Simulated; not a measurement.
Single points on AlH2(nPr) (C₃H₉Al).

```yaml
crystal:
  periodic: [false, false, false]
  atoms:
    - {symbol: Al, position_ang: [1.217419, 1.957584, 0.788721]}
    - {symbol: C, position_ang: [0.357752, 0.192833, 0.667666]}
    - {symbol: C, position_ang: [-0.315729, -0.185761, -0.661902]}
    - {symbol: C, position_ang: [-0.989681, -1.559045, -0.640170]}
    - {symbol: H, position_ang: [2.054490, 2.338340, 2.086348]}
    - {symbol: H, position_ang: [1.077638, 3.025307, -0.382880]}
    - {symbol: H, position_ang: [-0.383500, 0.143599, 1.493015]}
    - {symbol: H, position_ang: [1.109230, -0.573037, 0.947261]}
    - {symbol: H, position_ang: [0.430206, -0.162204, -1.477273]}
    - {symbol: H, position_ang: [-1.063231, 0.581487, -0.933795]}
    - {symbol: H, position_ang: [-1.776119, -1.602584, 0.132317]}
    - {symbol: H, position_ang: [-1.457362, -1.801580, -1.608771]}
    - {symbol: H, position_ang: [-0.261112, -2.354929, -0.410546]}
basis:
  gaussian: {orbitals: def2-TZVP, initial_orbitals: start.molden}
hamiltonian: {xc: {name: wB97M-V}}
scf: {omitted_lower_state_checks: [starts]}
output: {orbitals: {seedname: orbitals}}
```

The file start.molden holds the orbitals of an earlier run on this structure, at another level or in another basis.

```sh
$ dft run in.yaml --threads 2 --pin off --events-out ev --progress --plain --max-ram 4352MiB
```

Shortened log:

```
Functional definition: wB97M-V
1195 factors; their error is unknown
369 factors; integrals over basis functions are off by at most 1.4e-5 eV
mean field evaluation 1: about -9852.9574 eV, gradient 1.0e1 eV
mean field evaluation 2: about -9853.0406 eV, gradient 9.4e-2 eV
mean field evaluation 4: about -9853.0322 eV, gradient 2.6e-4 eV
mean field -9853.03221772 eV, -362.0922553762 hartree, gradient 2.6e-5 eV, S^2 0.000000; 0 other end points of the search recorded, 0 dependent functions left out
reference -9853.03227825 eV, -362.0922576004 hartree; 20, 20 occupied and 164, 164 virtual orbitals, 1195 factors
Total energy: -9853.03227825 eV, -362.0922576004 hartree
Checks for a lower state left out: starts
```

Hardware: 2 threads of Intel Xeon Platinum 8375C on a shared host. Wall time 11 s.

First input, but with `correlation: {method: ccsd_t}` and without the key `hamiltonian` (abridged; 37 s):

```
Functional definition: HF
mean field -9817.65924604 eV, -360.7923226434 hartree, gradient 1.4e-6 eV, S^2 0.000000
8 core orbitals not correlated: weight in the atoms' cores, before any rotation towards them, 1.000 or more for the frozen orbitals, at most 0.000 for the correlated occupied ones
second order -16.12423315 eV of doubles, -0.00000000 eV of singles
cycle   1  -17.13177899 eV  change    -1.0e0 eV  update   8.6e-2
cycle   2  -17.62811990 eV  change   -5.0e-1 eV  update   2.5e-2
cycle   3  -17.68368972 eV  change   -5.6e-2 eV  update   8.5e-3
cycle   4  -17.68248261 eV  change    1.2e-3 eV  update   2.3e-3
cycle   5  -17.68243957 eV  change    4.3e-5 eV  update   7.5e-4
cycle   6  -17.68228973 eV  change    1.5e-4 eV  update   2.3e-4
cycle   7  -17.68225618 eV  change    3.4e-5 eV  update   7.4e-5
cycle   8  -17.68226169 eV  change   -5.5e-6 eV  update   2.7e-5
perturbative correction -0.63422382 eV, -0.0233072956 hartree
Total energy: -9835.97573154 eV, -361.4654410704 hartree
Checks for a lower state left out: starts
```

As the first input, with `hamiltonian: {xc: pbe, dispersion: d4}`, `output: {forces: true, orbitals: {seedname: orbitals}}` (abridged; 3.3 s):

```
Functional definition: PBE
mean field -9847.08964139 eV, -361.8738697238 hartree, gradient 1.5e-5 eV, S^2 0.000000
Total energy: -9847.30808149 eV, -361.8818972498 hartree
Atom 0 force    -0.050999    -0.097399    -0.016774 eV/Å
Atom 1 force    -0.029243    -0.090003     0.025701 eV/Å
Atom 2 force     0.012095     0.056665    -0.044696 eV/Å
Atom 3 force    -0.031296    -0.070660     0.013855 eV/Å
Atom 4 force     0.072003     0.031982     0.115177 eV/Å
Atom 5 force    -0.012910     0.085106    -0.104589 eV/Å
Atom 6 force     0.024218     0.001226    -0.036637 eV/Å
Atom 7 force    -0.028544     0.034418    -0.016404 eV/Å
Atom 8 force    -0.032921    -0.001618     0.046394 eV/Å
Atom 9 force     0.035117    -0.035840     0.020397 eV/Å
Atom 10 force     0.049125     0.013017    -0.040575 eV/Å
Atom 11 force     0.027293     0.019720     0.050486 eV/Å
Atom 12 force    -0.033939     0.053386    -0.012336 eV/Å
Dipole moment:    -0.068928    -0.140461    -0.018152 e Å
Checks for a lower state left out: starts
```

First input, but with `gaussian: {orbitals: def2-SVP, initial_orbitals: start.molden}`, `hamiltonian: {xc: pbe0, dispersion: d4}` (abridged; 1.9 s):

```
Functional definition: PBE0
mean field -9842.75082345 eV, -361.7144211055 hartree, gradient 8.9e-6 eV, S^2 0.000000
Total energy: -9842.93460915 eV, -361.7211751054 hartree
Checks for a lower state left out: starts
```

The first input with `hamiltonian: {xc: hf}` (abridged; 1.7 s):

```
Functional definition: HF
mean field -9817.65917596 eV, -360.7923200681 hartree, gradient 1.2e-5 eV, S^2 0.000000
Total energy: -9817.65917596 eV, -360.7923200681 hartree
Checks for a lower state left out: starts
```

As the first input, with `gaussian: {orbitals: def2-SVP, initial_orbitals: start.molden}`, `hamiltonian: {xc: pbe, dispersion: d4}` (abridged; 1.7 s):

```
Functional definition: PBE
mean field -9841.20521712 eV, -361.6576211208 hartree, gradient 1.5e-5 eV, S^2 0.000000
Total energy: -9841.42364501 eV, -361.6656481976 hartree
Checks for a lower state left out: starts
```

First input, but with `hamiltonian: {xc: r2scan, dispersion: d4}` (abridged; 4 s):

```
Functional definition: r2SCAN
mean field -9852.81687223 eV, -362.0843415755 hartree, gradient 1.5e-5 eV, S^2 0.000000
Total energy: -9852.87254106 eV, -362.0863873670 hartree
Checks for a lower state left out: starts
```

Geometry: B3LYP-D4/def2-SVP.

Correlated methods freeze 8 core orbitals. Another isomer (singlet) lies 1.06 eV lower at PBE0-D4/def2-TZVP; other spin states weren't run for this one.
